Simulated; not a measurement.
Correlation energies from several functionals, in hartree. Species: Li+ [He]; Si2+ [Ne] 3s2; Sc20+ 1s1; Ba33+ [Ar] 3d5; Lu2+ [Xe] 4f14 6s1. Calculated with a radial shooting solver on a logarithmic mesh with Libxc functionals: non-relativistic Kohn-Sham, LDA (Slater exchange, Perdew-Wang correlation), spin-polarised, spherical densities, point nucleus. Every spin shell is full or empty, so the densities are truly spherical. Functionals are evaluated on that one density, not self-consistently.

| functional | Li+ | Si2+ | Sc20+ | Ba33+ | Lu2+ |
|---|---|---|---|---|---|
| PW92 | -0.13364 | -0.96731 | -0.060317 | -2.7022 | -7.1391 |
| VWN5 | -0.13428 | -0.97194 | -0.060232 | -2.7123 | -7.1692 |
| PBE | -0.044172 | -0.43236 | -0.0060795 | -1.1972 | -4.1391 |
| PBEsol | -0.055998 | -0.51313 | -0.0086812 | -1.3917 | -4.6467 |
| LYP | -0.047561 | -0.49764 | 0 | -1.2026 | -3.7346 |
| P86 | -0.044726 | -0.49407 | -0.026672 | -1.5554 | -4.6598 |
| SCAN | -0.040184 | -0.43794 | 0 | -1.1935 | -4.2023 |
| B95 | -0.049754 | -0.51690 | 0 | -1.7010 | -5.1482 |

Cost: 5 timed runs behind this took 0.05 to 0.33 s of wall time each (median 0.12 s), on one thread (processor not recorded).
